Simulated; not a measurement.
The same hydrogen abstraction along the group Al, Ga, In.

Calculated with an electronic-structure code (gas phase, PBE0-D4/def2-TZVP geometries, no zero-point term in ΔE). CBS: MP2 limit from def2 TZ/QZ plus the TZ coupled-cluster correction, frozen cores. This one scheme is used for every species. Functionals use def2-TZVPP. Open shells (•) are unrestricted, without spin–orbit coupling. def2 core potentials past Kr. For Ga, In outer-core shells are correlated without core-valence functions, which leaves a few kJ/mol of doubt a bond. Scalar relativity is left out up to krypton. Each species was taken in one conformer, which may not be the lowest.

```tsv
reaction	r2SCAN-D4 (kJ/mol)	B97M-V (kJ/mol)
`C[O][AlH][O]C` + `[SiH3]`• → `C[O][Al][O]C`• + SiH₄	-24	-7
`C[O][GaH][O]C` + `[SiH3]`• → `C[O][Ga][O]C`• + SiH₄	-44	-41
`C[O][InH][O]C` + `[SiH3]`• → `C[O][In][O]C`• + SiH₄	-104	-102
```

(1) Give the CCSD(T)/CBS values in the same order. (An estimate is asked.)

Largest T1 diagnostic: 0.022, for `C[O][In][O]C`•.

Answers

(1) The calculation gave: -24, -38, -96 kJ/mol.

Wall-clock times of runs on species here: PBE0-D4/def2-TZVP vibrational analysis (8 runs), 9 s to 3.9 min each. They ran on 2 to 4 threads of various AMD EPYC and Arm Neoverse processors (where recorded), plus one NVIDIA H100 GPU for 3 of the runs. Some shared hosts and GPUs; development build.
